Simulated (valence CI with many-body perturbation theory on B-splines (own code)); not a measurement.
**Fm XCVI: calculated level list**

Method: configuration interaction combined with many-body perturbation theory (CI+MBPT): three valence electrons over a frozen Dirac-Fock core [He], radial functions for each j: 11 s, 11 p, 10 d, 8 f, 5 g, 2 h, with the one-electron correlation potential Σ1, the two-electron term Σ2, the three-electron term Σ3, Breit, model QED; selected CI, second order for the rest, scaled by the run's own slope (own B-spline code, finite nucleus).

The last digits are not significant, and no measured levels were compared; by estimate large intervals hold to a few tenths of a per cent, small ones and those within an open d or f shell to about a per cent.

Levels 1 to 45 of 195, with energies above the lowest level, (2s^2 2p1/2) J=1/2. "Leading %" is the weight of the configuration and term that name the level; weights of strongly mixed levels are sums over their largest components and can fall short. In the jj column 3d3/2^4 stands for four electrons in 3d with j = 3/2. Lifetimes count E1, E2, E3, M1 and M2 decay at the calculated energies, and are blank where another channel may lead or the interval is too uncertain; long ones can be off by a factor of two.

| No. | Configuration | Term | J | E (× 10³ cm⁻¹) | Leading % | Lifetime | Leading jj | Second component |
| --- | --- | --- | --- | --- | --- | --- | --- | --- |
| 1 | 2s2.2p | 2P° | 1/2 | 0.00 | 100 |  | 2s^2 2p1/2 (100 %) |  |
| 2 | 2s.2p2 | 4P | 1/2 | 3797.2 | 46 | 17.4 ps | 2s 2p1/2^2 (100 %) | 33 % 2s.2p2 2S |
| 3 | 2s2.2p | 2P° | 3/2 | 50111 | 99 | 399 fs | 2s^2 2p3/2 (99 %) |  |
| 4 | 2s.2p2 | 4P | 3/2 | 52775 | 89 | 246 fs | 2s 2p1/2 2p3/2 (100 %) | 8 % 2s.2p2 2D |
| 5 | 2s.2p2 | 2D | 5/2 | 53108 | 66 | 21.3 ps | 2s 2p1/2 2p3/2 (100 %) | 34 % 2s.2p2 4P |
| 6 | 2s.2p2 | 2D | 3/2 | 54092 | 60 | 3.27 fs | 2s 2p1/2 2p3/2 (100 %) | 40 % 2s.2p2 2P |
| 7 | 2s.2p2 | 2P | 1/2 | 54113 | 67 | 3.13 fs | 2s 2p1/2 2p3/2 (100 %) | 33 % 2s.2p2 4P |
| 8 | 2p3 | 2P° | 3/2 | 57943 | 50 | 4.36 fs | 2p1/2^2 2p3/2 (99 %) | 27 % 2p3 2D° |
| 9 | 2s.2p2 | 4P | 5/2 | 103060 | 66 | 13.3 fs | 2s 2p3/2^2 (100 %) | 34 % 2s.2p2 2D |
| 10 | 2s.2p2 | 2S | 1/2 | 104430 | 67 | 4.07 fs | 2s 2p3/2^2 (100 %) | 21 % 2s.2p2 4P |
| 11 | 2s.2p2 | 2P | 3/2 | 104440 | 57 | 2.11 fs | 2s 2p3/2^2 (100 %) | 33 % 2s.2p2 2D |
| 12 | 2p3 | 4S° | 3/2 | 107390 | 56 | 2.14 fs | 2p1/2 2p3/2^2 (100 %) | 44 % 2p3 2D° |
| 13 | 2p3 | 2D° | 5/2 | 107530 | 100 | 2.19 fs | 2p1/2 2p3/2^2 (100 %) |  |
| 14 | 2p3 | 2P° | 1/2 | 108300 | 100 | 2.08 fs | 2p1/2 2p3/2^2 (100 %) |  |
| 15 | 2p3 | 2P° | 3/2 | 158120 | 50 | 1.43 fs | 2p3/2^3 (100 %) | 28 % 2p3 2D° |
| 16 | 2s2.3s | 2S | 1/2 | 181070 | 98 | 691 as | 2s^2 3s (98 %) |  |
| 17 | 2s2.3p | 2P° | 1/2 | 182250 | 97 | 17.6 fs | 2s^2 3p1/2 (97 %) |  |
| 18 | 2s.2p.3s | 4P° | 1/2 | 183580 | 86 | 761 as | 2s 2p1/2 3s (99 %) | 13 % 2s.2p.3s 2P° |
| 19 | 2s.2p.3s | 4P° | 3/2 | 183850 | 57 | 699 as | 2s 2p1/2 3s (100 %) | 43 % 2s.2p.3s 2P° |
| 20 | 2s.2p.3s | 2P° | 1/2 | 184320 | 96 | 819 as | 2s 2p1/2 3s (99 %) |  |
| 21 | 2s.2p.3p | 4D | 1/2 | 184560 | 72 | 1.18 fs | 2s 2p1/2 3p1/2 (100 %) | 22 % 2s.2p.3p 2P |
| 22 | 2s.2p.3p | 4D | 3/2 | 184820 | 38 | 470 as | 2s 2p1/2 3p1/2 (100 %) | 36 % 2s.2p.3p 2D |
| 23 | 2s.2p.3p | 4P | 1/2 | 185530 | 44 | 790 as | 2s 2p1/2 3p1/2 (99 %) | 32 % 2s.2p.3p 2S |
| 24 | 2p2.3s | 4P | 1/2 | 187990 | 44 | 844 as | 2p1/2^2 3s (98 %) | 32 % 2p2.3s 2S |
| 25 | 2p2.3p | 2P° | 1/2 | 188860 | 47 | 307 as | 2p1/2^2 3p1/2 (98 %) | 37 % 2p2.3p 4D° |
| 26 | 2s2.3p | 2P° | 3/2 | 197060 | 99 | 12.1 fs | 2s^2 3p3/2 (99 %) |  |
| 27 | 2s2.3d | 2D | 3/2 | 197700 | 98 | 145 as | 2s^2 3d3/2 (98 %) |  |
| 28 | 2s.2p.3p | 4P | 3/2 | 199560 | 32 | 2.15 fs | 2s 2p1/2 3p3/2 (100 %) | 26 % 2s.2p.3p 4D |
| 29 | 2s.2p.3p | 2D | 5/2 | 199850 | 43 | 11.0 fs | 2s 2p1/2 3p3/2 (99 %) | 40 % 2s.2p.3p 4D |
| 30 | 2s.2p.3p | 2D | 3/2 | 199930 | 42 | 987 as | 2s 2p1/2 3p3/2 (100 %) | 26 % 2s.2p.3p 2P |
| 31 | 2s.2p.3p | 2P | 1/2 | 199960 | 45 | 593 as | 2s 2p1/2 3p3/2 (100 %) | 22 % 2s.2p.3p 2S |
| 32 | 2s.2p.3d | 4F° | 3/2 | 200090 | 66 | 525 as | 2s 2p1/2 3d3/2 (100 %) | 14 % 2s.2p.3d 2D° |
| 33 | 2s.2p.3d | 2F° | 5/2 | 200390 | 39 | 964 as | 2s 2p1/2 3d3/2 (100 %) | 36 % 2s.2p.3d 4F° |
| 34 | 2s.2p.3d | 2P° | 3/2 | 200550 | 30 | 127 as | 2s 2p1/2 3d3/2 (100 %) | 26 % 2s.2p.3d 2D° |
| 35 | 2s.2p.3d | 4D° | 1/2 | 200600 | 51 | 119 as | 2s 2p1/2 3d3/2 (100 %) | 43 % 2s.2p.3d 2P° |
| 36 | 2s2.3d | 2D | 5/2 | 201140 | 98 | 181 as | 2s^2 3d5/2 (98 %) |  |
| 37 | 2s.2p.3d | 4P° | 5/2 | 203580 | 32 | 180 as | 2s 2p1/2 3d5/2 (100 %) | 31 % 2s.2p.3d 4D° |
| 38 | 2p2.3p | 2P° | 3/2 | 203750 | 24 | 475 as | 2p1/2^2 3p3/2 (75 %) | 14 % 2p2.3p 4D° |
| 39 | 2s.2p.3d | 2F° | 7/2 | 203860 | 43 | 182 as | 2s 2p1/2 3d5/2 (100 %) | 34 % 2s.2p.3d 4F° |
| 40 | 2s.2p.3d | 2F° | 5/2 | 203990 | 43 | 180 as | 2s 2p1/2 3d5/2 (100 %) | 28 % 2s.2p.3d 2D° |
| 41 | 2s.2p.3d | 2P° | 3/2 | 204120 | 30 | 220 as | 2s 2p1/2 3d5/2 (76 %) | 22 % 2s.2p.3d 2D° |
| 42 | 2p2.3d | 2D | 3/2 | 204330 | 44 | 913 as | 2p1/2^2 3d3/2 (99 %) | 31 % 2p2.3d 4F |
| 43 | 2p2.3d | 2D | 5/2 | 207840 | 38 | 182 as | 2p1/2^2 3d5/2 (99 %) | 17 % 2p2.3d 4D |
| 44 | 2s.2p.3s | 4P° | 5/2 | 233890 | 100 | 1.07 fs | 2s 2p3/2 3s (100 %) |  |
| 45 | 2s.2p.3s | 2P° | 3/2 | 234260 | 74 | 595 as | 2s 2p3/2 3s (100 %) | 26 % 2s.2p.3s 4P° |

The ionisation energy to 2s2 1S_0 of the next ion comes out as 39101 eV (NIST: 39100 ± 400 eV (theoretical)). All 195 levels together are meant to be complete up to 283830 × 10³ cm⁻¹.

Run time: the run behind this took 73 s (wall time) on one thread of Arm Neoverse V2. The host was shared with other jobs.
